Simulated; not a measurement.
Spin polarisation of the 5f9 shell in Bk. Start: [Rn] 5f(up 4.5, down 4.5) 7s2; electrons of 5f are moved from spin down to spin up, other shells keep equal spins. Calculated with a radial shooting solver on a logarithmic mesh with Libxc functionals: scalar-relativistic Kohn-Sham, PBE, spin-polarised, spherical densities, finite nucleus; Fermi nuclear charge, rms radius of each element as measured or else 0.836 A^(1/3) + 0.57 fm.

moment (Bohr magnetons)  E - E(0) (eV)  e(5f up) (eV)  e(5f down) (eV)  7s down minus up (eV)  6p down minus up (eV)
0                                0.000         -3.602           -3.602                  0.000                  0.000
1                               -0.137         -3.866           -3.319                  0.051                  0.378
2                               -0.547         -4.111           -3.017                  0.101                  0.756
3                               -1.231         -4.336           -2.695                  0.153                  1.136
4                               -2.189         -4.540           -2.352                  0.205                  1.517
5                               -3.419         -4.721           -1.988                  0.259                  1.902

At moment 5 the spin-polarisation energy is -3.419 eV and the 5f exchange splitting 2.734 eV, that is 0.547 eV per Bohr magneton; E = -I m^2/4 would give I = 0.547 eV.

Cost: 6 timed runs behind this took 0.36 to 0.4 s of wall time each (median 0.38 s), on one thread (processor not recorded).
